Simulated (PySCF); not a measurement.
Isomers of C7H6F4. Method used: PBE0-D3(BJ)/def2-SVP geometry optimisation, gas phase (PySCF 2.14.0). One conformer each; no zero-point energy, no entropy. No frequencies were run at this level. Point groups hold within 0.08 Å.

Question: Rank from lowest to highest electronic energy at this level (kcal/mol).
A. `FC(C1[C@H](F)C=CCC=1)(F)F`
B. `[CH2:1]=[CH:2]/[CH:3]=[CH:4]/[C:5](=[CH:6]\[F:7])[C:8]([F:9])([F:10])[F:11]` with C1–C2–C3–C4 179°, C3–C4–C5–C6 179°
C. `F[C@@H]1C=C(C(F)(F)F)[C@H]2C[C@@H]12`
D. `FC(F)(F)[C@]12[C@@H]3C[C@@]1(F)C[C@@H]32`
E. `[CH3:1][C@@H:2]([C:3]#[C:4][CH2:5][F:6])[C:7]([F:8])=[C:9]([F:10])[F:11]` with C1–C2–C7–F8 91°
F. `F[C@@H]1C=C(C(F)(F)F)[C@@H]2C[C@H]12`

Answer: A (0.0), C (6.7), F (7.8), B (20.9), D (27.1), E (69.8).

As drawn, the highest has a C≡C bond, which the lowest lacks. Neighbours under 2.5 kcal/mol apart (F[C@@H]1C=C(C(F)(F)F)[C@H]2C[C@@H]12 and F[C@@H]1C=C(C(F)(F)F)[C@@H]2C[C@H]12) can change places with a better method, another conformer or zero-point energy. F[C@@H]1C=C(C(F)(F)F)[C@H]2C[C@@H]12 and F[C@@H]1C=C(C(F)(F)F)[C@@H]2C[C@H]12 are stereoisomers, 1.1 kcal/mol apart in the conformers taken.

```tsv
SMILES	E (Eh)	E rel (kcal/mol)	dipole (D)	point group	A, B, C (MHz)
F[C@@H]1C=CCC=C1C(F)(F)F	-668.52738	0.0	4.06	C1	1834, 893.6, 694.1
F[C@@H]1C=C(C(F)(F)F)[C@H]2C[C@@H]12	-668.51674	6.7	2.33	C1	1989, 767.4, 652.1
F[C@@H]1C=C(C(F)(F)F)[C@@H]2C[C@H]12	-668.51489	7.8	2.06	C1	2145, 743.4, 654.5
C=C/C=C/C(=C\F)C(F)(F)F	-668.49414	20.9	0.97	–	1387, 721.6, 517.2
FC(F)(F)[C@]12[C@@H]3C[C@@]1(F)C[C@@H]32	-668.48423	27.1	2.92	Cs	1824, 972.3, 876.1
C[C@@H](C#CCF)C(F)=C(F)F	-668.41617	69.8	1.19	C1	1706, 515.9, 449.6
```

Cost: 6 timed runs behind this (PBE0-D3(BJ)/def2-SVP geometry optimisation; inputs of 17 atoms) needed 66 s to 8 min of wall time each (median 86 s), on 1 to 2 threads of various AMD EPYC and Intel Xeon processors (where recorded). Some hosts were shared with other jobs, which can slow a run.
